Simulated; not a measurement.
The input (input.yaml):

```yaml
crystal:
  periodic: [false, false, false]
  atoms:
    - { symbol: Zn, position_ang: [-1.26778, -0.425973, -0.120859] }
    - { symbol: F, position_ang: [-1.209406, 0.628355, -1.547537] }
    - { symbol: O, position_ang: [-1.222056, -1.437689, 1.330174] }
    - { symbol: H, position_ang: [0.85746, 1.065031, -1.010848] }
    - { symbol: "N", position_ang: [1.63901, 0.939291, -0.364871] }
    - { symbol: H, position_ang: [-2.017138, -1.972552, 1.457789] }
    - { symbol: H, position_ang: [1.86387, -0.053843, -0.305676] }
    - { symbol: H, position_ang: [1.35594, 1.25738, 0.561929] }
magnetization:
  spin_polarized: true
basis:
  gaussian: { orbitals: def2-SVP }
hamiltonian:
  xc: b3lyp
  dispersion: d4
relax:
  f_tol: 0.03
  max_steps: 50
```

Command:

```bash
$ dft run input.yaml --threads 2 --pin off --max-ram 3072MiB --backend cpu --events-out ev --progress --plain --runs-dir out
```

Hardware: 2 threads of Intel(R) Xeon(R) Gold 6455B (Sapphire Rapids), on a shared host.

**Question.** Roughly how long does this run take, and how much memory?

**Answer.** 24 s, with a peak of 0.3 GiB, for 11 ionic steps.
